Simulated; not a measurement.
Consider the ligand exchange at the Al–N bond: `C[NH][Al]([F])[Cl]` + NH₃ → `[NH2][Al]([F])[Cl]` + CH₃NH₂.

Calculated with an electronic-structure code (gas phase, PBE0-D4/def2-TZVP geometries, no zero-point term in ΔE). CCSD(T)/CBS adds triple-zeta CCSD(T) − MP2 to the extrapolated MP2 energy (def2 sets, frozen cores). This one scheme is used for every species. Functionals use def2-TZVPP. One conformer a species, not always the lowest.

`C[NH][Al]([F])[Cl]`:

Z-matrix (Å, degrees):
```
C
N 1 1.450
H 1 1.096 2 112.0
H 1 1.096 2 112.0 3 121.5
H 1 1.092 2 109.9 3 -119.3
Al 2 1.748 1 128.2 3 119.1
H 2 1.009 1 112.7 3 -60.9
Cl 6 2.081 2 121.0 1 180.0
F 6 1.642 2 119.7 1 -0.0
```

NH₃:

```xyz
4

N     0.244   -0.140   -0.007
H    -0.296   -0.281   -0.852
H    -0.335   -0.436    0.768
H     0.387    0.857    0.091
```

`[NH2][Al]([F])[Cl]`:

Cartesian coordinates in Å:
```
N 0.262 -0.488 0.833
Al -0.095 0.385 -0.636
F 1.124 1.069 -1.496
Cl -2.046 0.578 -1.327
H 1.186 -0.613 1.213
H -0.431 -0.932 1.412
```

CH₃NH₂:

Z-matrix (Å, degrees):
```
C
N 1 1.453
H 1 1.092 2 109.4
H 1 1.100 2 115.4 3 -121.6
H 1 1.092 2 109.4 3 116.8
H 2 1.012 1 110.6 3 62.6
H 2 1.012 1 110.6 3 -179.3
```

Task: Is it downhill or uphill in electronic energy at CCSD(T)/CBS, and by how much? (Estimate.)

Result: the program gave: Nearly level: ΔE = 0.00 eV.

Task: What do these levels give: BLYP-D4, PBE-QIDH, BLYP, PBE0, BHLYP, LC-ωPBE? (Best estimate.)

Result: the program gave: BLYP-D4 0.01, PBE-QIDH -0.01, BLYP -0.03, PBE0 -0.02, BHLYP -0.04, LC-ωPBE -0.04 eV.

Task: What do rigid-rotor, harmonic-oscillator terms from PBE0-D4/def2-TZVP frequencies (298.15 K, 1 bar) make of the CCSD(T)/CBS value? (Estimate.)

Result: Computed: ΔZPE = +0.02 eV, ΔH = 0.00 eV, ΔS = 13 J/(mol·K), ΔG = -0.04 eV.

Largest T1 diagnostic among the species: 0.011.

Leaving LDA and LC-ωPBE aside and taking each functional with its dispersion term where it has one, the values, not all of them listed here, spread over 0.03 eV, from B2PLYP to BLYP-D4. In def2-TZVPP, CCSD(T) changes the Hartree–Fock value by +0.07 eV (the triples alone add +0.01 eV) and MP2 changes it by +0.07 eV. The D4 term adds +0.03 eV with B3LYP and +0.02 eV with PBE0; it sums over pairs of atoms, weighted by their polarisabilities, and B3LYP, whose exchange is more repulsive, gets the larger term.

B3LYP here is the variant with VWN-RPA as its local correlation; programs differ in this.

Wall-clock times of runs on species here (4 to 9 atoms): LC-wPBE/def2-TZVPP single point, 0.75 s on 2 threads; BLYP-D4/def2-TZVPP single point (4 runs), 0.46 to 1.6 s each on 2 to 4 threads; PBE0-D4/def2-TZVPP single point (4 runs), 0.46 to 2.1 s each on 2 to 4 threads; PBE0-D4/def2-TZVP relaxation (4 runs), 2.4 to 17 s each on 2 to 4 threads; CCSD(T)/def2-TZVPP single point (4 runs), 1.6 to 80 s each on 2 to 4 threads; PBE0-D4/def2-TZVP vibrational analysis (4 runs), 7.5 to 91 s each on 2 to 4 threads. They ran on AMD EPYC 7R13 or Arm Neoverse V2 (where recorded). Some hosts were shared, so the times are rough. The program was a development build.
